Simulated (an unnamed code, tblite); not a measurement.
Cost and result up the ladder for Fe(mmp)2 (C10H22FeO4) (37 atoms). Total charge 0; quintet. Geometry: r2SCAN-D4/def2-SVP.

```xyz
37

Fe    0.076    0.502   -0.023
O     1.863    0.195    0.366
C     2.247    0.039    1.700
C     2.540    1.414    2.320
C     3.479   -0.864    1.779
C     1.085   -0.637    2.460
O    -0.107    0.055    2.080
C    -1.321   -0.473    2.589
H     3.289    1.932    1.701
H     1.623    2.024    2.331
H     2.922    1.336    3.351
H     4.320   -0.377    1.261
H     3.274   -1.818    1.268
H     3.781   -1.071    2.819
H     1.208   -0.591    3.559
H     0.997   -1.699    2.152
H    -2.130    0.058    2.069
H    -1.386   -0.313    3.680
H    -1.399   -1.554    2.374
O    -1.728    0.698   -0.408
C    -2.160    0.541   -1.727
C    -2.046    1.879   -2.473
C    -3.604    0.035   -1.740
C    -1.257   -0.512   -2.406
O     0.090   -0.169   -2.075
C     1.089   -1.072   -2.517
H    -2.601    2.648   -1.915
H    -0.991    2.190   -2.527
H    -2.448    1.823   -3.499
H    -4.257    0.792   -1.280
H    -3.680   -0.887   -1.142
H    -3.967   -0.168   -2.761
H    -1.376   -0.532   -3.507
H    -1.480   -1.520   -2.002
H     2.025   -0.757   -2.036
H     1.183   -1.039   -3.617
H     0.849   -2.105   -2.203
```

The unnamed code on 2 threads of AMD EPYC 7R13 on a shared host and a share (18 GiB) of an NVIDIA H100 80GB HBM3; xTB runs through tblite. Times are rough, summed over both states, and most runs start from the orbitals of an earlier one. PBE0-D4/def2-TZVP serves as the yardstick here, not as an exact answer. The other state is a sextet, and no other spin of it was run.

The xTB rows come from tblite. LC-ωPBE has ω = 0.4 bohr⁻¹. HSE06 is defined as in plane-wave codes, on full-range PBE exchange. Single mean-field runs in def2-TZVP are fitted with def2-universal-jkfit.

Raw xTB energies of ions are shifted by several eV, and xTB has no spin-polarisation term.

| level | functions | wall time | vertical IE (eV) | difference from PBE0-D4/def2-TZVP (eV) |
| --- | --- | --- | --- | --- |
| GFN2-xTB | 87 | – | 11.14 | 4.21 |
| GFN1-xTB | 109 | – | 13.61 | 6.68 |
| PBE-D4/def2-TZVP (with forces) | 611 | 26 s | 6.49 | -0.45 |
| HSE06-D4/def2-TZVP | 611 | 28 s | 6.91 | -0.03 |
| BLYP-D4/def2-TZVP | 611 | 29 s | 6.50 | -0.43 |
| r2SCAN-D4/def2-TZVP | 611 | 32 s | 6.52 | -0.41 |
| LC-ωPBE/def2-TZVP | 611 | 33 s | 7.32 | 0.38 |
| PBE0-D4/def2-TZVP (with forces) | 611 | 36 s | 6.94 | 0.00 |
